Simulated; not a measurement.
`[ZnH][O][GeH3]` + `CNP` → `P[NH][ZnH]` + `C[O][GeH3]`  (redistribution)

Calculated with an electronic-structure code (gas phase, PBE0-D4/def2-TZVP geometries, no zero-point term in ΔE). CCSD(T)/CBS is the MP2 limit (def2-TZVPP, def2-QZVPP) plus CCSD(T) − MP2 in def2-TZVPP, frozen cores. For Ge outer-core shells are correlated without core-valence functions, which leaves a few kJ/mol of doubt a bond. Scalar relativity is left out up to krypton. One conformer a species, not always the lowest.

`[ZnH][O][GeH3]`:

```xyz
7

Zn    1.303   -1.509   -0.724
O     0.549    0.080   -0.591
Ge   -0.694    0.889    0.352
H     1.992   -2.844   -0.895
H    -1.549   -0.144    1.122
H    -0.015    1.844    1.355
H    -1.587    1.684   -0.619
```

`CNP`:

Z-matrix (Å, degrees):
```
C
N 1 1.448
H 1 1.093 2 110.0
H 1 1.092 2 109.0 3 117.9
H 1 1.099 2 114.1 3 -121.7
P 2 1.699 1 118.1 3 -159.3
H 2 1.009 1 113.1 3 58.0
H 6 1.420 2 98.4 1 166.7
H 6 1.434 2 104.2 1 -98.4
```

`P[NH][ZnH]`:

```xyz
7

P     0.114    0.989   -1.206
N    -0.775    0.115   -0.054
Zn   -0.147   -1.015    1.237
H     1.009   -0.003   -1.710
H     1.146    1.575   -0.410
H    -1.762    0.287   -0.154
H     0.414   -1.949    2.297
```

`C[O][GeH3]`:

Z-matrix (Å, degrees):
```
C
O 1 1.406
H 1 1.099 2 112.2
H 1 1.093 2 108.1 3 119.0
H 1 1.099 2 112.2 3 -122.0
Ge 2 1.779 1 117.8 3 61.0
H 6 1.542 2 108.9 1 -59.8
H 6 1.531 2 104.9 1 -180.0
H 6 1.542 2 108.9 1 59.9
```

```tsv
level	ΔE (eV)
HF/def2-TZVPP	0.53
CCSD/CBS(def2)	0.51
```

Task: What does CCSD(T)/CBS give? (Best estimate.)

Result: the program gave: +0.51 eV. The listed levels differ from it by 0.02, 0.00 eV.

Largest T1 diagnostic among the species: 0.016.

At CCSD(T), def2-SVP lies +0.12 eV from the extrapolated value and def2-TZVPP −0.02 eV. From BLYP to BHLYP (50 % exact exchange), in def2-TZVPP and without D4, ΔE moves by +0.04 eV.

Wall times of runs on species here (7 to 9 atoms): CCSD(T)/def2-SVP single point (2 runs), 1.1 to 2.8 s each; PBE0-D4/def2-TZVPP single point (4 runs), 1.7 to 3.5 s each; MP2/def2-QZVPP single point (2 runs), 11 to 13 s each; PBE0-D4/def2-TZVP relaxation (4 runs), 9.5 to 45 s each; CCSD(T)/def2-TZVPP single point (2 runs), 19 to 28 s each; PBE0-D4/def2-TZVP vibrational analysis (4 runs), 58 to 95 s each. They ran on 2 threads of Arm Neoverse V1 or Intel Xeon Platinum 8488C (where recorded). Some hosts were shared with other jobs. The program was a development build.
